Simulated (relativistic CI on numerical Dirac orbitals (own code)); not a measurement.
# Energy levels of Pa19+

Computed by Dirac-Coulomb-Breit CI, separate exchange-only KLI orbitals for each configuration, model QED, unscaled Slater integrals (own radial code, finite nucleus).

Configuration list (outside the closed core [Kr] 4d10 4f14): 5s2 5p6 5d4, 5s2 5p6 5d3 5f, 5s2 5p5 5d5, 5s2 5p6 5d3 6s, 5s2 5p6 5d3 5g, 5s 5p6 5d5, 5s2 5p6 5d3 6p, 5s2 5p5 5d4 5f, 5s2 5p6 5d2 5f 6s, 5s2 5p6 5d2 6s 6p, 5s2 5p6 5d3 6d, 5s2 5p5 5d4 5g, 5s 5p6 5d4 5f, 5s2 5p5 5d4 6s, 5s2 5p6 5d3 7s, 5s2 5p6 5d3 6f, 5s2 5p6 5d3 7p, 5s2 5p6 5d3 8s, 5s2 5p6 5d2 5f2, 5s2 5p6 5d 5f3, 5s2 5p6 5d 5f2 6s, 5s2 5p6 5d 5f2 5g, 5s2 5p6 5d 5f2 6p, 5s2 5p6 5d2 6s2, 5s2 5p6 5d 5f 6s2, 5s2 5p6 5d 5g 6s2, 5s2 5p6 5d 6s2 6p, 5p6 5d6, 5p5 5d7, 5s2 5p6 5d2 6p2, 5s2 5p6 5d 5f 6p2, 5s2 5p6 5d 6s 6p2, 5s2 5p6 5d 5g 6p2, 5s2 5p6 5d 6p3. Double excitations out of closed p, d and f shells are left out; levels of such configurations are missing from the list, as are those of other unlisted configurations, and high levels can miss mixing partners. These lack a partner that the ground configuration has and come out too high: 5s2 5p5 5d4 5f, 5s2 5p6 5d3 6d, 5s2 5p5 5d4 5g, 5s 5p6 5d4 5f, 5s2 5p5 5d4 6s.

The lowest level is 5s2 5p6 5d4 3P_0, with 56 % of that term; Hund's rules for 5s2 5p6 5d4 give 5D with J = 0, of which the calculation keeps J, while another term leads.

| No. | Configuration | Term | J | E (cm⁻¹) | % | Lifetime (s) | jj configuration (%) |
| --- | --- | --- | --- | --- | --- | --- | --- |
| 1 | 5s2 5p6 5d4 | 3P | 0 | 0 | 56 |  | 5d3/2^4 (96) |
| 2 | 5s2 5p6 5d4 | 5D | 1 | 56926 | 64 | 1.98e-04 | 5d3/2^3 5d5/2 (96) |
| 3 | 5s2 5p6 5d4 | 5D | 2 | 79838 | 51 | 3.42e-03 | 5d3/2^3 5d5/2 (82) |
| 4 | 5s2 5p6 5d4 | 3F | 4 | 80276 | 29 |  | 5d3/2^3 5d5/2 (96) |
| 5 | 5s2 5p6 5d4 | 5D | 3 | 86913 | 29 | 1.08e-01 | 5d3/2^3 5d5/2 (86) |
| 6 | 5s2 5p6 5d4 | 5D | 0 | 131866 | 62 | 5.93e-05 | 5d3/2^2 5d5/2^2 (94) |
| 7 | 5s2 5p6 5d4 | 5D | 2 | 135802 | 37 | 9.63e-05 | 5d3/2^2 5d5/2^2 (85) |
| 8 | 5s2 5p6 5d4 | 5D | 4 | 136792 | 40 | 1.88e-04 | 5d3/2^2 5d5/2^2 (94) |
| 9 | 5s2 5p6 5d4 | 5D | 3 | 139434 | 45 | 1.80e-04 | 5d3/2^2 5d5/2^2 (85) |
| 10 | 5s2 5p6 5d4 | 3H | 5 | 148269 | 68 | 3.35e-04 | 5d3/2^2 5d5/2^2 (98) |
| 11 | 5s2 5p6 5d4 | 3P | 1 | 153985 | 46 | 1.41e-04 | 5d3/2^2 5d5/2^2 (92) |
| 12 | 5s2 5p6 5d4 | 3H | 6 | 154677 | 50 | 2.83e-01 | 5d3/2^2 5d5/2^2 (97) |
| 13 | 5s2 5p6 5d4 | 3F | 3 | 162369 | 43 | 2.26e-04 | 5d3/2^2 5d5/2^2 (93) |
| 14 | 5s2 5p6 5d4 | 3G | 4 | 162858 | 57 | 7.34e-04 | 5d3/2^2 5d5/2^2 (96) |
| 15 | 5s2 5p6 5d4 | 3D | 2 | 164850 | 33 | 5.38e-04 | 5d3/2^2 5d5/2^2 (94) |
| 16 | 5s2 5p6 5d4 | 3F | 2 | 188501 | 45 | 9.16e-05 | 5d3/2^2 5d5/2^2 (91) |
| 17 | 5s2 5p6 5d4 | 3F | 4 | 192597 | 61 | 2.43e-04 | 5d3/2^2 5d5/2^2 (80) |
| 18 | 5s2 5p6 5d4 | 3P | 2 | 213971 | 40 | 8.11e-04 | 5d3/2^2 5d5/2^2 (85) |
| 19 | 5s2 5p6 5d4 | 3F | 3 | 215661 | 45 | 6.10e-05 | 5d3/2 5d5/2^3 (93) |
| 20 | 5s2 5p6 5d4 | 1G | 4 | 215751 | 30 | 7.43e-05 | 5d3/2 5d5/2^3 (79) |
| 21 | 5s2 5p6 5d4 | 3D | 1 | 224811 | 57 | 4.61e-05 | 5d3/2 5d5/2^3 (94) |
| 22 | 5s2 5p6 5d4 | 3G | 5 | 225747 | 67 | 1.28e-04 | 5d3/2 5d5/2^3 (98) |
| 23 | 5s2 5p6 5d4 | 1I | 6 | 228235 | 50 | 1.43e-04 | 5d3/2 5d5/2^3 (97) |
| 24 | 5s2 5p6 5d4 | 3P | 0 | 233234 | 61 | 1.19e-04 | 5d3/2 5d5/2^3 (52) |
| 25 | 5s2 5p6 5d4 | 3F | 2 | 241441 | 51 | 6.77e-05 | 5d3/2 5d5/2^3 (87) |
| 26 | 5s2 5p6 5d4 | 1F | 3 | 244377 | 37 | 9.51e-05 | 5d3/2 5d5/2^3 (96) |
| 27 | 5s2 5p6 5d4 | 1S | 0 | 263706 | 72 | 1.49e-04 | 5d3/2^2 5d5/2^2 (44) |
| 28 | 5s2 5p6 5d4 | 3F | 3 | 269192 | 66 | 1.13e-04 | 5d3/2 5d5/2^3 (98) |
| 29 | 5s2 5p6 5d4 | 3P | 1 | 269196 | 91 | 7.26e-05 | 5d3/2 5d5/2^3 (96) |
| 30 | 5s2 5p6 5d4 | 1G | 4 | 273243 | 71 | 7.98e-05 | 5d3/2 5d5/2^3 (93) |
| 31 | 5s2 5p6 5d4 | 1D | 2 | 278216 | 63 | 9.57e-05 | 5d3/2 5d5/2^3 (75) |
| 32 | 5s2 5p6 5d4 | 3F | 4 | 306675 | 49 | 4.18e-05 | 5d5/2^4 (94) |
| 33 | 5s2 5p6 5d4 | 1D | 2 | 327134 | 43 | 4.02e-05 | 5d5/2^4 (82) |
| 34 | 5s2 5p6 5d4 | 1S | 0 | 376170 | 57 | 2.78e-05 | 5d5/2^4 (82) |
| 35 | 5p5 5d5(4P) | 5D° | 4 | 833565 | 35 | 8.14e-10 | 5p3/2^3 5d5/2 (73) |
| 36 | 5p5 5d5(4P) | 3P° | 2 | 853179 | 23 | 4.60e-10 | 5p3/2^3 5d5/2 (89) |
| 37 | 5p5 5d5(4P) | 5P° | 3 | 870755 | 30 | 4.25e-10 | 5p3/2^3 5d5/2 (76) |
| 38 | 5p5 5d5(6S) | 7P° | 4 | 889006 | 39 | 6.42e-10 | 5p3/2^3 5d3/2^3 5d5/2^2 (61) |
| 39 | 5p5 5d5(2F) | 3D° | 1 | 891236 | 31 | 2.26e-11 | 5p3/2^3 5d5/2 (60) |
| 40 | 5d3(4F) 6s | 5F | 1 | 901727 | 57 | 9.35e-08 | 5d3/2^3 6s (93) |
| 41 | 5p5 5d5(2F) | 3F° | 3 | 904608 | 19 | 3.41e-10 | 5p3/2^3 5d3/2^3 5d5/2^2 (81) |
| 42 | 5p5 5d5(4D) | 5F° | 5 | 907972 | 37 | 5.49e-10 | 5p3/2^3 5d3/2^3 5d5/2^2 (92) |
| 43 | 5d3(4F) 6s | 5F | 2 | 908236 | 30 | 6.45e-08 | 5d3/2^3 6s (95) |
| 44 | 5p5 5d5(4D) | 5P° | 2 | 910556 | 20 | 1.22e-10 | 5p3/2^3 5d3/2^3 5d5/2^2 (88) |
| 45 | 5p5 5d5(4G) | 5G° | 6 | 910958 | 45 | 1.07e-09 | 5p3/2^3 5d3/2^3 5d5/2^2 (88) |

Energies count from the lowest computed level; ° marks odd parity; lifetimes are radiative, by E1, M1, E2, M2, E3 decay to levels of this space only; some are left blank where a channel outside the calculation adds to the decay or the decay crosses a small, uncertain gap. Percentages are summed over parent terms; the parents shown are those of the largest component, closed shells are left out there. Filled j subshells are mostly left out of the jj labels.

The mean weight of the leading LS term, summed over parents, in these 45 levels is 47 %, and that of the leading jj configuration (from the same eigenvectors) 87 %, so jj coupling describes them better and the LS labels are nominal.

At this charge energies of transitions that change n are usually good to better than 1 %, and those within a shell (Δn = 0) to a few per cent. Terms inside the open d or f shell come out 10 to 20 % too wide with unscaled integrals.

LS names give the leading component of a level, which can be under half, so a name can repeat, a term be missing and a line seem to break the LS rules.

Timing: the calculation behind this took 16 s (wall time) on one thread of Intel Xeon 6975P-C (Granite Rapids). The host was shared, so the time is rough.
